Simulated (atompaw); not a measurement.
Before and after: PAW (atompaw) potential for Cm (Z = 96)

Cm (Z = 96), PAW, made with atompaw 4.2.0.5 (LDA (PW92), scalar-relativistic). Core [Rn], reference 5f7 6d1 7s2 7p0. Waves: 7s (bound): rc 3.00 bohr; 7s channel at 0.25 Ry: rc 3.00 bohr; 7p (bound, empty): rc 3.00 bohr; 7p channel at 0.85 Ry: rc 3.00 bohr; 6d (bound): rc 3.00 bohr; 6d channel at 4.2 Ry: rc 3.00 bohr; 5f (bound): rc 1.15 bohr; 5f channel at 1.6 Ry: rc 1.15 bohr. Local part: bessel scheme, radius 1.95 bohr. Core correction: smooth core density matched at 2.70 bohr. Augmentation charge: gaussian compensation charge, radius 2.70 bohr; PAW radius 3.00 bohr; waves and projectors: custom polynom gramschmidtortho.

Change: all radii scaled by about 0.89 (s 2.66, p 2.66, d 2.66, f 1.02 bohr); local potential bessel scheme, radius 1.72 bohr; augmentation gaussian compensation charge, radius 2.38 bohr; PAW radius 2.66 bohr; waves and projectors: custom polynom gramschmidtortho; core correction smooth core density matched at 2.38 bohr.

Cutoffs: the cutoffs (Ry, on a coarse ladder) from which the occupation-weighted sum of valence levels, in a spherical-Bessel basis at the reference potential, stays within 10 and 1 mRy of its value at 400 Ry; they do not see the model core or the augmentation charge, which bear on the density cutoff.

Task: What does the change do?

Result: The potential gets harder (140 Ry and 230 Ry → 160 Ry and 260 Ry); both files keep a bound ghost (p, s). A smaller radius makes the pseudo-wave follow the all-electron one further in, where it bends more sharply, so more plane waves are needed.

```csv
quantity,base,changed
"cutoff, loose",140 Ry,160 Ry
"cutoff, tight",230 Ry,260 Ry
loose cutoff by channel (10 mRy a level),"s 6 Ry, d 8 Ry, f 80 Ry","s 6 Ry, d 8 Ry, f 100 Ry"
bound ghosts,"s, p","s, p"
lowest overlap eigenvalue by channel,"s 0.24, p 0.71, d 0.84, f 1.00","s 0.53, p 0.81, d 0.90, f 1.00"
```

 A true bound ghost makes a file unfit for plane-wave use even where its test errors are small: the radial tests pick states by their node count and pass the ghost by. The cutoffs see the waves, projectors and local potential, not the compensation charge or the core.

Run times: of two timed runs behind this, the shorter took 17 s of wall time and the longer 20 s, on one thread (processor not recorded).
